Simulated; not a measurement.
## Ligand exchange: C2HCl2In + C2H8Si2 → C2H2ClIn + C2H7ClSi2

Species: C2HCl2In `C#[C][In]([Cl])[Cl]`, singlet; C2H8Si2 `C=C[SiH2][SiH3]`, singlet; C2H2ClIn `C#[C][InH][Cl]`, singlet; C2H7ClSi2 `C=C[SiH2][SiH2]Cl`, singlet. The partners trade Cl for H: In–Cl and Si–H bonds give way to In–H and Si–Cl.

Shapes, held fixed at every level: PBE0-D4/def2-TZVP. Flexible molecules stand in one conformer, not always the lowest. Programs: an electronic-structure code. The zero-point and thermal change to 298 K, harmonic and unscaled (PBE0-D4/def2-TZVP), is -2.5 kJ/mol.

```csv
level,kind,ΔH(298 K) (kJ/mol),less CCSD(T)/def2-TZVPP,core time (sum over the molecules)
HF/def2-TZVPP,Hartree–Fock,+22.3,+6.3,–
r2SCAN-D4/def2-TZVPP,meta-GGA,+11.6,-4.4,67 s
B3LYP-D4/def2-TZVPP,global hybrid,+11.7,-4.3,71 s
BHLYP-D4/def2-TZVPP,global hybrid,+14.1,-1.9,49 s
r2SCAN0-D4/def2-TZVPP,global hybrid,+11.6,-4.4,73 s
wB97X-V/def2-TZVPP,range-separated hybrid,+12.2,-3.8,1.9 min
CCSD/def2-SVP,coupled cluster or CI,+31.9,+15.9,–
CCSD(T)/def2-TZVPP,coupled cluster or CI,+16.0,0.0,26 min
```

The highest level, CCSD(T)/def2-TZVPP, gives ΔH(298 K) = +16.0 kJ/mol; the levels span +11.6 to +31.9. The column of differences is taken from that level and isn't an error. No measured value is set beside it here. For atoms past krypton def2 sets carry core potentials with scalar relativity. Outer-core shells of In are correlated, in sets that cover them unevenly. Core time is wall time times threads, on shared x86 and Arm servers, and rough.

Cost: 32 timed runs behind this (inputs of 6 to 12 atoms) needed 2 s to 3.5 min of wall time each (median 4.8 s), on 2 to 4 threads of various AMD EPYC and Arm Neoverse processors (where recorded), plus one NVIDIA H100 GPU for one of the runs. Some hosts and some GPUs were shared, so the times are rough. The program was a development build.
